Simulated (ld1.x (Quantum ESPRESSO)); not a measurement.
Ti PAW: all-electron and pseudo phase curves

- Element: titanium (Ti)
- Generator: ld1.x (Quantum ESPRESSO) 7.5
- Type: PAW
- Functional: PBE
- Relativity: scalar-relativistic
- Frozen core: [Ne] 3s2
- Valence charge: 10
- Reference configuration: 3p6 3d2 4s1.5 4p0.5
- Partial waves: 4s (bound): rcut 2.70, rcutus 3.65 bohr; 4s channel at 0.7 Ry: rcut 2.70, rcutus 3.65 bohr; 3p (bound): rcut 2.00, rcutus 2.20 bohr; 4p (bound): rcut 2.00, rcutus 2.20 bohr; 3d (bound): rcut 1.10, rcutus 1.30 bohr; 3d channel at 1.45 Ry: rcut 1.10, rcutus 1.30 bohr
- Local potential: all-electron potential smoothed inside 2.95 bohr (lloc = -1)
- Core correction: Bessel-smoothed model core, default radius (core density twice the valence density)
- Augmentation charge: BESSEL, radius 0.80 bohr

The phase is arctan(r·u′/u) with u = r·R(r), unwrapped; energies in Ry, scanned from -5 to 5 Ry. A pole is an energy at which the radial function vanishes at the test radius. The pseudo phase is shifted by a multiple of π to meet the all-electron one at the reference energy, and phase errors are pseudo minus all-electron; the curves can meet again beyond the range given. Levels narrower than the energy grid can be missing from the lists of poles. Where the grid stepped over a known ghost or core level, its pole and its step of π were put in at the level’s energy. n/a: not evaluated, since a narrow level or a reset projector energy made the automatic matching unsafe.

```json
{"channel": "s", "radius (bohr)": "3.97", "reference energy (Ry)": "-0.36", "poles, all-electron": "-4.65, 0.13, 3.37", "poles, pseudo": "0.13, 2.55, 4.19", "unbroken range about the reference energy with phases within 0.05 rad": "-4.7 to 1.4", "phase error 1 Ry above the reference energy (rad)": "-0.000"}
{"channel": "p", "radius (bohr)": "3.97", "reference energy (Ry)": "-0.13", "poles, all-electron": "0.66, 3.97", "poles, pseudo": "0.66, 4.06", "unbroken range about the reference energy with phases within 0.05 rad": "n/a", "phase error 1 Ry above the reference energy (rad)": "n/a"}
{"channel": "d", "radius (bohr)": "3.97", "reference energy (Ry)": "-0.36", "poles, all-electron": "-0.32, 1.63, 4.92", "poles, pseudo": "-0.32, 1.63", "unbroken range about the reference energy with phases within 0.05 rad": "below 3.0", "phase error 1 Ry above the reference energy (rad)": "+0.002"}
```

Phases in the p channel:

```csv
E (Ry),all-electron,pseudo
-5.00,1.454,1.454
-4.74,1.451,1.451
-4.48,1.447,1.447
-4.22,1.443,1.443
-3.96,1.438,1.438
-3.70,1.433,1.433
-3.44,1.427,1.427
-3.18,1.421,1.421
-2.92,1.392,1.392
-2.66,-1.735,-1.735
-2.40,-1.746,-1.746
-2.14,-1.758,-1.758
-1.88,-1.773,-1.773
-1.62,-1.793,-1.793
-1.36,-1.820,-1.820
-1.10,-1.859,-1.859
-0.84,-1.923,-1.923
-0.58,-2.049,-2.049
-0.32,-2.413,-2.413
-0.06,-3.706,-3.706
0.20,-4.429,-4.429
0.46,-4.632,-4.632
0.72,-4.732,-4.731
0.98,-4.805,-4.804
1.24,-4.878,-4.876
1.50,-4.978,-4.973
1.76,-5.175,-5.161
2.02,-5.816,-5.745
2.28,-7.091,-7.026
2.54,-7.513,-7.491
2.80,-7.659,-7.647
3.06,-7.733,-7.724
3.32,-7.780,-7.773
3.58,-7.814,-7.807
3.84,-7.841,-7.834
4.10,-7.865,-7.858
4.36,-7.888,-7.879
4.62,-7.912,-7.901
4.88,-7.939,-7.924
```

Run time: the run behind this took 2.5 s (wall time) on one thread (processor not recorded).
